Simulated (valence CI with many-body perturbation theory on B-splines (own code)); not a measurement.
## Forbidden lines of Rf LVI

Calculated by valence CI with perturbative core correlation (CI+MBPT): three valence electrons over a frozen Dirac-Fock core [Kr] 4d10, radial functions for each j: 7 s, 7 p, 7 d, 7 f, 4 g, 2 h, with the one-electron correlation potential Σ1 (screened to all orders), the two-electron term Σ2, the three-electron term Σ3, Breit, model QED; selected single and double excitations, second order for the rest, scaled by the run's own slope (own B-spline code, finite nucleus).

No measured spectrum was set against this ion. As an estimate, large intervals hold to a few tenths of a per cent, small ones and those within an open d or f shell to about a per cent. The list stops below the first excitations out of the core. The start configuration was taken from a lighter ion of the sequence.

Lines 1 to 50 of 120 in falling wavelength, among levels below 2388100 cm⁻¹, chosen from the decays that carry over 1 % of a level's rate. Wavelengths and rates use the calculated energies. Electric multipoles are in the length gauge, E1 and E2 with the static RPA response of the core. Weak lines are less certain than strong ones. Lines between different terms over intervals too small for the method are left out, as are lines whose strength nearly cancels. The highest levels of a list are the least certain. Branching is blank where the lifetime is uncertain.

Levels are named by their leading jj configuration (3d3/2^4 stands for four electrons in 3d with j = 3/2), which in mixed levels can hold well under half, so a name can repeat and another be missing. Letters in brackets count levels of one name in rising energy.

```csv
λ vac (nm),Upper,Lower,Type,A (s⁻¹),Branch %
361.6,(4f5/2^2 4f7/2) J=9/2 [b],(4f5/2^2 4f7/2) J=11/2 [b],M1,1.37e+02,1.9
300.8,(4f5/2^2 4f7/2) J=15/2,(4f5/2^2 4f7/2) J=13/2,M1,2.71e+02,100.0
212.1,(4f5/2^3) J=5/2,(4f5/2^3) J=3/2,M1,4.43e+01,93.5
195.6,(4f5/2^2 4f7/2) J=9/2 [b],(4f5/2^2 4f7/2) J=7/2 [b],M1,1.47e+03,20.2
179.1,(4f5/2^2 4f7/2) J=3/2 [b],(4f5/2^2 4f7/2) J=3/2 [a],M1,1.36e+03,1.9
160.8,(4f5/2^2 4f7/2) J=11/2 [b],(4f5/2^2 4f7/2) J=13/2,M1,3.69e+02,3.5
157.5,(4f5/2^2 4f7/2) J=13/2,(4f5/2^2 4f7/2) J=11/2 [a],M1,3.31e+03,99.6
145.2,(4f5/2 4f7/2^2) J=7/2 [c],(4f5/2 4f7/2^2) J=5/2 [b],M1,2.18e+03,1.2
144.6,(4f5/2 4f7/2^2) J=17/2,(4f5/2 4f7/2^2) J=15/2,M1,1.68e+03,1.3
112.6,(4f5/2^2 4f7/2) J=11/2 [b],(4f5/2^2 4f7/2) J=9/2 [a],M1,9.82e+02,9.3
92.60,(4f5/2 4f7/2^2) J=13/2 [b],(4f5/2 4f7/2^2) J=13/2 [a],M1,1.55e+03,1.1
91.78,(4f5/2^2 4f7/2) J=7/2 [c],(4f5/2^2 4f7/2) J=9/2 [b],M1,1.96e+03,3.3
85.89,(4f5/2^2 4f7/2) J=9/2 [b],(4f5/2^2 4f7/2) J=9/2 [a],M1,1.79e+03,24.7
83.76,(4f5/2^3) J=5/2,(4f5/2^3) J=9/2,E2,3.04e+00,6.4
79.57,(4f5/2^2 4f7/2) J=11/2 [b],(4f5/2^2 4f7/2) J=11/2 [a],M1,9.83e+02,9.3
78.17,(4f5/2 4f7/2^2) J=9/2 [c],(4f5/2 4f7/2^2) J=7/2 [a],M1,2.55e+03,
71.55,(4f5/2^2 4f7/2) J=7/2 [c],(4f5/2^2 4f7/2) J=5/2 [b],M1,1.44e+04,24.4
70.64,(4f5/2 4f7/2^2) J=9/2 [c],(4f5/2 4f7/2^2) J=9/2 [a],M1,1.68e+03,
69.53,(4f5/2 4f7/2^2) J=7/2 [b],(4f5/2^2 4f7/2) J=7/2 [c],M1,3.41e+04,12.6
66.85,(4f5/2 4f7/2^2) J=5/2 [c],(4f5/2 4f7/2^2) J=5/2 [b],M1,9.57e+03,
65.99,(4f7/2^3) J=15/2,(4f5/2 4f7/2^2) J=17/2,M1,5.30e+03,1.1
65.34,(4f5/2 4f7/2^2) J=7/2 [c],(4f5/2 4f7/2^2) J=7/2 [a],M1,6.74e+03,3.8
65.22,(4f5/2^2 4f7/2) J=9/2 [b],(4f5/2^2 4f7/2) J=11/2 [a],M1,3.38e+02,4.7
62.47,(4f5/2^2 4f7/2) J=7/2 [c],(4f5/2^2 4f7/2) J=7/2 [b],M1,8.67e+02,1.5
61.56,(4f5/2 4f7/2^2) J=5/2 [c],(4f5/2 4f7/2^2) J=3/2 [b],M1,2.65e+04,
59.75,(4f5/2^2 4f7/2) J=5/2 [a],(4f5/2^3) J=5/2,M1,1.49e+04,8.6
59.63,(4f5/2 4f7/2^2) J=9/2 [c],(4f5/2^2 4f7/2) J=7/2 [c],M1,9.32e+03,
58.78,(4f5/2^2 4f7/2) J=3/2 [a],(4f5/2^3) J=5/2,M1,9.31e+03,5.8
58.53,(4f5/2^2 4f7/2) J=7/2 [a],(4f5/2^3) J=5/2,M1,4.23e+03,8.4
57.49,(4f5/2 4f7/2^2) J=11/2 [a],(4f5/2^2 4f7/2) J=11/2 [b],M1,1.16e+04,4.9
54.87,(4f5/2 4f7/2^2) J=9/2 [b],(4f5/2^2 4f7/2) J=9/2 [b],M1,5.81e+04,16.3
53.47,(4f5/2 4f7/2^2) J=13/2 [a],(4f5/2^2 4f7/2) J=13/2,M1,4.33e+04,8.7
53.10,(4f5/2 4f7/2^2) J=3/2 [a],(4f5/2^2 4f7/2) J=3/2 [b],M1,6.76e+03,1.8
52.79,(4f5/2 4f7/2^2) J=3/2 [a],(4f5/2^2 4f7/2) J=5/2 [b],M1,2.15e+04,5.6
51.87,(4f5/2 4f7/2^2) J=7/2 [c],(4f5/2^2 4f7/2) J=7/2 [c],M1,3.66e+04,20.5
51.61,(4f5/2^2 4f7/2) J=7/2 [c],(4f5/2^2 4f7/2) J=7/2 [a],M1,2.61e+03,4.4
50.70,(4f5/2^2 4f7/2) J=7/2 [c],(4f5/2^2 4f7/2) J=5/2 [a],M1,1.72e+04,29.2
50.04,(4f5/2 4f7/2^2) J=7/2 [a],(4f5/2^2 4f7/2) J=7/2 [b],M1,2.88e+04,7.9
50.01,(4f5/2 4f7/2^2) J=11/2 [b],(4f5/2^2 4f7/2) J=9/2 [b],M1,4.27e+04,
49.75,(4f5/2 4f7/2^2) J=15/2,(4f5/2^2 4f7/2) J=15/2,M1,1.03e+05,
48.89,(4f5/2^2 4f7/2) J=7/2 [b],(4f5/2^3) J=5/2,M1,2.05e+05,97.5
47.56,(4f5/2 4f7/2^2) J=5/2 [a],(4f5/2^2 4f7/2) J=3/2 [b],M1,2.39e+04,9.9
46.62,(4f5/2^2 4f7/2) J=5/2 [a],(4f5/2^3) J=3/2,M1,1.57e+05,91.4
46.03,(4f5/2^2 4f7/2) J=3/2 [a],(4f5/2^3) J=3/2,M1,1.52e+05,94.2
45.48,(4f5/2 4f7/2^2) J=9/2 [a],(4f5/2^2 4f7/2) J=7/2 [a],M1,9.18e+04,22.1
45.31,(4f7/2^3) J=15/2,(4f5/2 4f7/2^2) J=15/2,M1,1.34e+05,26.7
45.11,(4f5/2^2 4f7/2) J=11/2 [a],(4f5/2^3) J=9/2,M1,3.13e+05,100.0
44.67,(4f5/2 4f7/2^2) J=5/2 [c],(4f5/2 4f7/2^2) J=3/2 [a],M1,3.32e+03,
44.48,(4f5/2^2 4f7/2) J=5/2 [b],(4f5/2^3) J=5/2,M1,1.18e+05,59.1
44.25,(4f5/2^2 4f7/2) J=3/2 [b],(4f5/2^3) J=5/2,M1,6.74e+04,93.8
```

Timing: the calculation behind this took 54 s on one thread of Intel Xeon at 2.3 GHz. The host was shared with other jobs.
